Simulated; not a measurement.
Computed with an electronic-structure code on PBE0-D4/def2-TZVP structures; ΔE is electronic, products minus reactants. CBS: MP2 limit from def2 TZ/QZ plus the TZ coupled-cluster correction, frozen cores. DFT in def2-TZVPP. B3LYP here is the variant with VWN-RPA as its local correlation; programs differ in this.

Reaction (redistribution): `[SiH3][SiH]1NC[SiH2]1` + `[SiH3]C(Cl)Cl` → `C1N[SiH2][SiH2]1` + `[SiH3]C([SiH3])(Cl)Cl`

```tsv
level	ΔE (kcal/mol)	difference from CCSD(T)/CBS
PBE-D4	4.4	3.4
r2SCAN-D4	2.8	1.8
PBE0-D4	4.0	3.0
B3LYP-D4	2.0	1.0
ωB97X-V	1.9	0.9
ωB97M-V	0.3	-0.7
B2PLYP	1.9	0.9
PBE	5.4	4.4
r2SCAN	2.9	1.9
PBE0	4.8	3.8
B3LYP	3.7	2.7
HF/def2-TZVPP	2.2	1.2
MP2/def2-TZVPP	-0.8	-1.8
SCS-MP2/def2-TZVPP	-0.5	-1.5
CCSD/def2-TZVPP	1.5	0.5
CCSD(T)/def2-TZVPP	1.2	0.2
HF/def2-QZVPP	2.1	1.1
MP2/def2-QZVPP	-1.0	-2.0
SCS-MP2/def2-QZVPP	-0.6	-1.6
HF/CBS(def2)	2.1	1.1
MP2/CBS(def2)	-1.0	-2.0
CCSD/CBS(def2)	1.3	0.3
CCSD(T)/CBS	1.0	0
```

Largest T1 diagnostic among the species: 0.013.

In def2-TZVPP, CCSD(T) changes the Hartree–Fock value by −1.0 kcal/mol (the triples alone add −0.3 kcal/mol) and MP2 changes it by −3.1 kcal/mol. The D4 term adds −1.7 kcal/mol with B3LYP and −0.8 kcal/mol with PBE0; it sums over pairs of atoms, weighted by their polarisabilities, and B3LYP, whose exchange is more repulsive, gets the larger term.

CCSD(T)/CBS has its own doubt, a few kJ/mol and more with outer-core shells, so smaller differences from it don't rank the levels.

Wall times of runs on species here (8 to 14 atoms): PBE-D4/def2-TZVPP single point (4 runs), 2.2 to 3.9 s each; B3LYP-D4/def2-TZVPP single point (4 runs), 3.9 to 8.5 s each; MP2/def2-QZVPP single point (4 runs), 15 to 38 s each; CCSD(T)/def2-TZVPP single point (4 runs), 31 s to 16 min each. They ran on 2 to 4 threads of various Arm Neoverse and Intel Xeon processors. The hosts were shared with other jobs. The program was a development build.
